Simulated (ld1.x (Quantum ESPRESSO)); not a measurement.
Logarithmic derivatives: iridium, TM

- Element: iridium
- Generator: ld1.x (Quantum ESPRESSO) 7.5
- Type: norm-conserving Troullier–Martins (Kleinman–Bylander form)
- Functional: PBE
- Relativity: scalar-relativistic
- Frozen core: [Kr] 4d10 4f14
- Valence charge: 17
- Reference configuration: 5s2 5p6 5d7 6s1.75 6p0 (charge +0.25)
- Partial waves: 5p (bound): rc 1.90 bohr; 5d (bound): rc 1.95 bohr; 5s (bound): rc 1.60 bohr
- Local potential: the s channel
- Core correction: Bessel-smoothed model core inside 1.45 bohr

Occupied shells without a wave of their own: 6s. They enter only through the test configuration that unscreens the potential, and ld1.x also counts them in the model core charge.

The phase is arctan(r·u′/u) with u = r·R(r), unwrapped; energies in Ry, scanned from -9 to 5 Ry. A pole is an energy at which the radial function vanishes at the test radius. The pseudo phase is shifted by a multiple of π to meet the all-electron one at the reference energy, and phase errors are pseudo minus all-electron; the curves can meet again beyond the range given. Levels narrower than the energy grid can be missing from the lists of poles.

| channel | radius (bohr) | reference energy (Ry) | poles, all-electron | poles, pseudo | unbroken range about the reference energy with phases within 0.05 rad | phase error 1 Ry above the reference energy (rad) |
| --- | --- | --- | --- | --- | --- | --- |
| s | 2.14 | -7.35 | -7.27, 4.42 | -7.29, 1.78 | not even at the reference energy | -0.003 |
| p | 2.14 | -4.17 | -3.91 | -3.93 | -4.2 to 0.7 | -0.004 |
| d | 2.14 | -0.67 | 0.41 | 0.39 | above -0.9 | -0.004 |

The potential misses its own reference levels by up to 3.5 eV, so it is not fit for use. ld1.x takes every shell without a wave as core, so the model core holds the 6s electrons as well and exchange and correlation see them twice. This cancels in the reference configuration, but the file is broken for other ones, and its errors say nothing about a proper core correction.

Phases in the s channel:

```csv
E (Ry),all-electron,pseudo
-9.00,1.383,1.382
-8.52,1.369,1.368
-8.04,1.342,1.339
-7.56,1.174,1.130
-7.08,-1.679,-1.686
-6.60,-1.738,-1.742
-6.12,-1.762,-1.765
-5.64,-1.780,-1.784
-5.16,-1.797,-1.802
-4.68,-1.815,-1.822
-4.20,-1.836,-1.847
-3.72,-1.861,-1.877
-3.24,-1.893,-1.918
-2.76,-1.934,-1.976
-2.28,-1.991,-2.068
-1.80,-2.075,-2.232
-1.32,-2.210,-2.585
-0.84,-2.450,-3.345
-0.36,-2.907,-4.058
0.12,-3.556,-4.380
0.60,-4.035,-4.535
1.08,-4.290,-4.627
1.56,-4.432,-4.689
2.04,-4.520,-4.738
2.52,-4.581,-4.780
3.00,-4.625,-4.820
3.48,-4.660,-4.862
3.96,-4.689,-4.911
4.44,-4.713,-4.975
4.92,-4.736,-5.067
```

Run time: the calculation behind this took 3.7 s of wall time on one thread (processor not recorded).
